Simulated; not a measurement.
Breaking the Cd1–H2 bond in CdH2O (SMILES [OH][CdH]) (multiplicity 1 held, fragments rigid). Energies count from the point at 1.644 Å.
Geometry at that point (charge 0, multiplicity 1):
```xyz
4

Cd    -0.2673    -0.0991    -0.0305
H     -1.7878    -0.6990    -0.2066
O      1.6116     0.5006     0.1771
H      1.7266     1.4525     0.2546
```

R- and RO- levels are restricted; in cc, def2 and unpolarised 6-31G sets they are followed outwards from rest. Active spaces are followed from a long bond inwards. Levels need not reach the same state.

Cores are frozen in the correlated methods.

The values were computed with an electronic-structure code (Gaussian orbitals). Values without a source in brackets are computed. In def2 rows elements past Kr take small-core potentials, without spin–orbit coupling.

R-PBE/def2-TZVPP gives 98.54 kcal/mol for the energy at R = 5.261 Å.

**Question.** How do the other levels lie against it? Give each less PBE: R-r2SCAN/def2-TZVPP, R-B3LYP/def2-TZVPP, R-wB97X-V/def2-TZVPP, R-MP2/def2-TZVPP, R-CCSD(T)/def2-TZVPP, SC-NEVPT2 on CASSCF(2,2)/def2-TZVPP, FIC-MRCISD+Q on CASSCF(2,2)/def2-TZVPP.

**Answer.** R-r2SCAN/def2-TZVPP 9.00; R-B3LYP/def2-TZVPP 9.41; R-wB97X-V/def2-TZVPP 40.02; R-MP2/def2-TZVPP 12.51; R-CCSD(T)/def2-TZVPP -39.32; SC-NEVPT2 on CASSCF(2,2)/def2-TZVPP -27.33; FIC-MRCISD+Q on CASSCF(2,2)/def2-TZVPP -24.13 kcal/mol. 4 of 7 lie above PBE; the widest gap is to R-wB97X-V/def2-TZVPP. At this long bond restricted CCSD(T) breaks down: its triples correction overshoots and takes it below both multireference levels, which is a failure of the method and not the bond's true energy.

Doubts at one or more of the structures used: a restricted determinant that unrestricted orbitals would lower (R-PBE/def2-TZVPP, R-r2SCAN/def2-TZVPP, R-B3LYP/def2-TZVPP, R-wB97X-V/def2-TZVPP, R-MP2/def2-TZVPP, R-CCSD(T)/def2-TZVPP); other coupled-cluster roots lie near (R-CCSD(T)/def2-TZVPP); T1 above 0.05 (R-CCSD(T)/def2-TZVPP).

The program is an electronic-structure code.
